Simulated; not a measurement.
Start from `SS[SiH]1CO1` and change one atom or group to get `[SiH3]N[SiH]1CO1`.

PBE0-D4/def2-TZVP geometries, multiplicity 1. Each molecule was computed in one conformer, which needn't be the lowest.

```csv
property,`SS[SiH]1CO1`
LUMO energy (ωB97M-V/def2-TZVPP) / eV,0.58
HOMO energy (ωB97M-V/def2-TZVPP) / eV,-9.50
LUMO energy (PBE0/def2-TZVPP) / eV,-1.49
size of the dipole moment (B3LYP/def2-TZVPP) / D,0.76
HOMO energy (B3LYP/def2-TZVPP) / eV,-7.12
HOMO–LUMO gap (PBE0/def2-TZVPP) / eV,5.87
```

(1) Give the same properties after the change, and the shifts. (Best estimate.)

## Answers

(1) The program gave:
```csv
property,`[SiH3]N[SiH]1CO1`,shift
LUMO energy (ωB97M-V/def2-TZVPP) / eV,1.63,1.05
HOMO energy (ωB97M-V/def2-TZVPP) / eV,-9.45,0.05
LUMO energy (PBE0/def2-TZVPP) / eV,0.05,1.54
size of the dipole moment (B3LYP/def2-TZVPP) / D,2.10,1.34
HOMO energy (B3LYP/def2-TZVPP) / eV,-6.96,0.16
HOMO–LUMO gap (PBE0/def2-TZVPP) / eV,7.24,1.37
```

With PBE0 the HOMO rises by 0.17 eV and the LUMO rises by 1.54 eV, so the gap widens by about 1.37 eV. PBE moves the HOMO by 0.26 eV and ωB97M-V by 0.05 eV. Dipoles are sizes alone; their direction can turn.

B3LYP here is the variant with VWN-RPA as its local correlation; programs differ in this.

Positive LUMOs are unbound, so they and the gaps depend on the basis.

Wall times of runs on species here (9 to 12 atoms): PBE0-D4/def2-TZVPP single point (2 runs), 2.9 to 4.3 s each; B97M-V/def2-TZVPP single point, 12 s; wB97M-V/def2-TZVPP single point (2 runs), 11 to 15 s each; PBE0-D4/def2-TZVP relaxation (2 runs), 43 to 49 s each; PBE0-D4/def2-TZVP vibrational analysis, 2.8 min. They ran on 4 threads of Arm Neoverse V2 (where recorded). Some hosts were shared, and the program was a development build.
